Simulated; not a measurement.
These are frozen-core CCSD(T)/cc-pVTZ // PBE-D3(BJ)/def2-TZVP run with values and carry that method's errors. The geometry is that of the parent before the electron was removed.

Input:
```yaml
crystal:
  periodic: [false, false, false]
  atoms:
    - { symbol: N, position_ang: [0.786321, 1.940991, -0.786607] }
    - { symbol: Si, position_ang: [0.468275, 0.504438, -0.123671] }
    - { symbol: N, position_ang: [1.763388, -0.575656, 0.093987] }
    - { symbol: Si, position_ang: [-1.525586, -0.503891, 0.617915] }
    - { symbol: H, position_ang: [0.023748, 2.60272, -0.931619] }
    - { symbol: H, position_ang: [2.715537, -0.345315, -0.175018] }
    - { symbol: H, position_ang: [1.664707, -1.48193, 0.535428] }
    - { symbol: H, position_ang: [-2.361704, -0.878562, -0.563951] }
    - { symbol: H, position_ang: [-2.285408, 0.473042, 1.455078] }
    - { symbol: H, position_ang: [-1.249277, -1.735835, 1.424606] }
basis:
  gaussian: { orbitals: cc-pVTZ }
correlation:
  method: ccsd_t
total_charge: 1
magnetization:
  spin_polarized: true
  initial_magnetization: 1
```

Output:

```
Functional definition: HF
1227 factors; integrals over basis functions are off by at most 9.3e-4 eV
mean field evaluation 1: about -18766.4559 eV, gradient 4.4e1 eV
mean field evaluation 2: about -18766.4720 eV, gradient 4.4e1 eV
mean field evaluation 4: about -18776.3041 eV, gradient 5.9e0 eV
mean field evaluation 8: about -18777.4113 eV, gradient 7.1e-1 eV
mean field evaluation 16: about -18777.4295 eV, gradient 6.7e-3 eV
mean field evaluation 32: about -18777.6458 eV, gradient 1.2e-2 eV
mean field evaluation 64: about -18777.4429 eV, gradient 8.9e-1 eV
mean field evaluation 96: about -18777.6396 eV, gradient 8.7e-1 eV
mean field evaluation 128: about -18777.4295 eV, gradient 1.9e-3 eV
mean field evaluation 160: about -18775.8407 eV, gradient 1.9e1 eV
mean field evaluation 192: about -18777.4295 eV, gradient 5.2e-3 eV
mean field evaluation 224: about -18770.2730 eV, gradient 2.4e-1 eV
mean field evaluation 256: about -18772.2583 eV, gradient 6.9e-3 eV
mean field evaluation 288: about -18772.3092 eV, gradient 4.1e-2 eV
mean field evaluation 320: about -18769.5039 eV, gradient 1.1e-1 eV
mean field evaluation 352: about -18770.4821 eV, gradient 6.7e0 eV
mean field evaluation 384: about -18775.5513 eV, gradient 6.8e-1 eV
mean field evaluation 416: about -18775.5461 eV, gradient 6.4e-1 eV
mean field evaluation 448: about -18772.2495 eV, gradient 3.3e0 eV
mean field evaluation 480: about -18768.3958 eV, gradient 2.1e1 eV
mean field evaluation 512: about -18768.1206 eV, gradient 2.0e1 eV
mean field -18777.64584541 eV, -690.0657568733 hartree, gradient 4.6e-6 eV, S^2 0.763934; 6 other end points of the search recorded, 0 dependent functions left out
determinant -18777.64584541 eV, -690.0657568733 hartree, with singles and doubles -18795.63493703 eV, -690.7268437969 hartree
determinant -18777.42950390 eV, -690.0578064694 hartree, with singles and doubles -18795.45863820 eV, -690.7203649343 hartree
determinant -18777.64584541 eV, -690.0657568733 hartree, with singles and doubles -18795.41181965 eV, -690.7186443846 hartree
determinant -18777.42950390 eV, -690.0578064694 hartree, with singles and doubles -18795.24310696 eV, -690.7124443075 hartree
12 core orbitals not correlated
reference -18777.64584541 eV, -690.0657568733 hartree; 12, 11 occupied and 188, 189 virtual orbitals, 1227 factors
second order -16.32187388 eV of doubles, -0.00000000 eV of singles
cycle   1  -17.76597523 eV  change   -9.9e-7 eV  update   3.0e-6
perturbative correction -0.69904760 eV, -0.0256895255 hartree
Total energy: -18796.11086824 eV, -690.7443339463 hartree
```

Cost: about 2.2 core-hours (a rough figure).
